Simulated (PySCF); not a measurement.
**Working out the ionisation energy of Ni⁺**

Ni⁺ [Ar] 3d9 (2D) → Ni²⁺ [Ar] 3d8 (3F). All numbers are calculated (PySCF 2.14, the spin-free X2C one-electron Hamiltonian (Gaussian nucleus), in aug-cc-pVTZ-DK (8s7p5d3f2g, 93 functions)). Frozen: [Ar]. Energies in hartree (1 hartree = 27.21139 eV):

```
            part   Ni⁺ (lower)  Ni²⁺ (upper)
             UHF  -1518.797697  -1518.246435
CCSD correlation     -0.343387     -0.249764
             (T)     -0.013955     -0.005761
```

Task: What does Hartree-Fock give?

Result: (-1518.246435) − (-1518.797697) = 0.551262 hartree = 15.001 eV.

Task: What do CCSD and CCSD(T) give?

Result: The CCSD correlation energies differ by 0.093623 hartree = 2.548 eV and the triples by 0.008194 hartree = 0.223 eV, so CCSD gives 17.549 eV and CCSD(T) 17.772 eV.

Reference: 18.169 eV (measured; NIST Atomic Spectra Database, ionization energies), between the lowest levels; spin-orbit coupling is absent from the calculation.

What remains against the reference includes basis incompleteness, the frozen core and higher excitations.

Timing: of two of the runs behind this (PySCF), the shorter took 30 s of wall time and the longer 59 s, on one thread of Arm Neoverse V2. The hosts were shared with other jobs, which can slow a run. Work shared with other runs, such as the integrals, isn't counted.
